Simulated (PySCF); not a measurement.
Someone meant to run CASSCF(5,6)/6-31G* (PySCF) on CHO2, doublet, geometry from GFN2-xTB.

The PySCF input:
```python
from pyscf import gto, scf, mcscf
import numpy

mol = gto.Mole()
mol.atom = '''
    O    -1.073710   -0.429261   -0.004282
    C    -0.046169    0.187518    0.001412
    O     1.150280    0.118270    0.001940
    H    -0.335546    1.362823    0.010264
'''
mol.basis = '6-31g*'
mol.charge = 0
mol.spin = 1
mol.verbose = 4
mol.build()

mf = scf.ROHF(mol)
mf.kernel()
mc = mcscf.CASSCF(mf, 5, 6)
mc.fix_spin_(ss=0.75)
mc.kernel()
occ = numpy.linalg.eigvalsh(mc.fcisolver.make_rdm1(mc.ci, mc.ncas, mc.nelecas))[::-1]
ss = mc.fcisolver.spin_square(mc.ci, mc.ncas, mc.nelecas)[0]
print('natural occupations', occ.round(4), ' <S^2>', round(ss, 4))
```

It wrote (shortened):

```
level_shift factor = 0
DIIS = <class 'pyscf.scf.diis.CDIIS'>
diis_start_cycle = 1
diis_space = 8
diis_damp = 0
SCF conv_tol = 1e-09
SCF conv_tol_grad = None
SCF max_cycles = 50
direct_scf = True
direct_scf_tol = 1e-13
num. doubly occ = 11  num. singly occ = 1
Set gradient conv threshold to 3.16228e-05
init E= -188.619387172445
  HOMO = -0.283073787606734  LUMO = 0.100442553626003  gap/eV = 10.43601
cycle= 1 E= -187.94063945615  delta_E= 0.679  |g|= 0.754  |ddm|= 1.52
  HOMO = -0.30699446163194  LUMO = 0.138160483681438  gap/eV = 12.11328
cycle= 2 E= -188.006601926635  delta_E= -0.066  |g|= 0.564  |ddm|= 0.586
  HOMO = -0.29439577933617  LUMO = 0.177798059318947  gap/eV = 12.84905
cycle= 3 E= -188.068242882858  delta_E= -0.0616  |g|= 0.0348  |ddm|= 0.252
  HOMO = -0.27716734730477  LUMO = 0.192857302986594  gap/eV = 12.79002
cycle= 4 E= -188.068653165348  delta_E= -0.00041  |g|= 0.0108  |ddm|= 0.0358
  HOMO = -0.279160046335532  LUMO = 0.189601457710042  gap/eV = 12.75565
cycle= 5 E= -188.068695818809  delta_E= -4.27e-05  |g|= 0.00191  |ddm|= 0.0109
  HOMO = -0.279443631950898  LUMO = 0.189569448854836  gap/eV = 12.76250
cycle= 6 E= -188.068698056325  delta_E= -2.24e-06  |g|= 0.000591  |ddm|= 0.00286
  HOMO = -0.279343107018619  LUMO = 0.189590342897889  gap/eV = 12.76033
cycle= 7 E= -188.06869823608  delta_E= -1.8e-07  |g|= 0.000143  |ddm|= 0.000723
  HOMO = -0.2793331196403  LUMO = 0.189597042039154  gap/eV = 12.76024
cycle= 8 E= -188.06869825609  delta_E= -2e-08  |g|= 5.48e-05  |ddm|= 0.000237
  HOMO = -0.279328278764983  LUMO = 0.189598810106509  gap/eV = 12.76016
cycle= 9 E= -188.068698260499  delta_E= -4.41e-09  |g|= 2.59e-05  |ddm|= 0.000115
  HOMO = -0.279327253948806  LUMO = 0.189599515781074  gap/eV = 12.76015
cycle= 10 E= -188.068698261542  delta_E= -1.04e-09  |g|= 2.05e-05  |ddm|= 5.69e-05
  HOMO = -0.279326703225303  LUMO = 0.18960017168157  gap/eV = 12.76015
cycle= 11 E= -188.06869826193  delta_E= -3.88e-10  |g|= 4.39e-06  |ddm|= 4.02e-05
  HOMO = -0.279326424780431  LUMO = 0.189599959454241  gap/eV = 12.76014
Extra cycle  E= -188.068698261959  delta_E= -2.83e-11  |g|= 3.17e-06  |ddm|= 7.14e-06
converged SCF energy = -188.068698261959
Traceback (most recent call last):
  File "input.py", line 21, in <module>
  File "site-packages/pyscf/mcscf/mc1step.py", line 870, in kernel
  File "site-packages/pyscf/mcscf/casci.py", line 875, in check_sanity
  File "site-packages/pyscf/mcscf/casci.py", line 825, in ncore
AssertionError
```

Q: Why isn't this the intended calculation, and what should change?

A: The numbers of orbitals and electrons are swapped; PySCF takes orbitals first. The run stops with an error: `AssertionError`. Mend: CASSCF(mf, 6, 5).
```diff
 mf.kernel()
-mc = mcscf.CASSCF(mf, 5, 6)
+mc = mcscf.CASSCF(mf, 6, 5)
 mc.fix_spin_(ss=0.75)
```
The mended run converges to -188.14675 Eh.
